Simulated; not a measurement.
Reactions of H$_{5}$OPSeSi, SMILES `OP[SiH2][SeH]`.

Program: an electronic-structure code. Geometries: PBE0-D4/def2-TZVP. ΔE: electronic, gas phase. CCSD(T)/CBS is the MP2 limit (def2-TZVPP, def2-QZVPP) plus CCSD(T) − MP2 in def2-TZVPP, frozen cores. This one scheme is used for every species, atoms too. No spin–orbit coupling; open shells (•) take unrestricted orbitals. Spin–orbit coupling would lower the free atoms: a little for O, Si; clearly for Se. def2 core potentials past Kr. Bonds to In, Se are less sure, by a few kJ/mol each and by 10 to 20 or more in all where they break to atoms, as the def2 sets lack core-valence functions. Scalar relativity is left out up to krypton. Each species was taken in one conformer, which may not be the lowest.

Question: Order these by ΔE at CCSD(T)/CBS, lowest first. (An estimate is asked.)
A. `OP[SiH2][SeH]` + H₂ → `P[SiH2][SeH]` + H₂O
B. `OP[SiH2][SeH]` + H₂O → `OPO` + `[SiH3][SeH]`
C. `OP[SiH2][SeH]` → 5 H• + O• + P• + Se• + Si•
D. `OP[SiH2][SeH]` + `[SiH3]CS` → `SC[SiH2][SeH]` + `OP[SiH3]`
E. `OP[SiH2][SeH]` + `[SiH3][CH2][InH2]` → `O[PH][InH2]` + `[SiH3]C[SiH2][SeH]`
F. `OP[SiH2][SeH]` + H₂ → `OP[SiH3]` + H₂Se

Answer: A (-12.5 kcal/mol), E (-9.0 kcal/mol), B (-5.6 kcal/mol), D (+0.7 kcal/mol), F (+11.2 kcal/mol), C (+636.3 kcal/mol).

Largest T1 diagnostic: 0.015, for `O[PH][InH2]`.

Wall times of runs on species here (2 to 12 atoms): CCSD(T)/def2-QZVPP single point (3 runs), 0.15 to 7.5 s each on 2 threads; PBE0-D4/def2-TZVP vibrational analysis (13 runs), 0.15 s to 3.3 min each on 2 to 4 threads. They ran on various AMD EPYC, Arm Neoverse and Intel Xeon processors (where recorded). Some hosts were shared with other jobs. The program was a development build.
